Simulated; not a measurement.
Question: Md66+, 35 electrons, occupied as [Ar] 3d10 4s1 4p5 5s1 (not the ground configuration). Method: scalar-relativistic Kohn-Sham, revPBE, spin-polarised, spherical densities, finite nucleus; open shells are filled with parallel spins first (spin-orbit coupling, left out, can overturn this in heavy ions); Fermi nuclear charge, rms radius 5.89 fm (estimated from 0.836 A^(1/3) + 0.57 fm); computed with a radial shooting solver on a logarithmic mesh with Libxc functionals. Some entries of the table are withheld. Estimate them.

orbital,occ.,eigenvalue (eV),<1/r> (bohr^-1)
1s up,1,-150458.0,146.7
1s down,1,-150453.1,146.7
2s up,1,-32579.94,34.71
2s down,1,-32577.03,34.71
2p up,3,-26908.24,27.31
2p down,3,-26904.99,27.31
3s up,1,-11395.16,12.86
3s down,1,-11391.41,12.86
3p up,3,-9832.584,10.83
3p down,3,-9828.504,10.83
3d up,5,-8717.243,9.919
3d down,5,-8713.392,9.921
4s up,1,-5511.226,6.229
4s down,0,-5495.089,6.233
4p up,3,-4931.106,5.474
4p down,2,-4914.919,5.473
4d up,0,-4486.353,5.073
4d down,0,-4470.798,5.076
4f up,0,-4139.110,4.779
4f down,0,-4126.350,4.788
5s up,1,-3231.103,3.642
5s down,0,-3220.054,3.637
5p up,0,-2960.273,(1)
5p down,0,-2949.779,(2)
6s up,0,-2124.175,2.389

Answer: 
(1) 5p up <1/r> (bohr^-1): 3.287
(2) 5p down <1/r> (bohr^-1): 3.283

The run behind this took 0.26 s on one thread (processor not recorded).
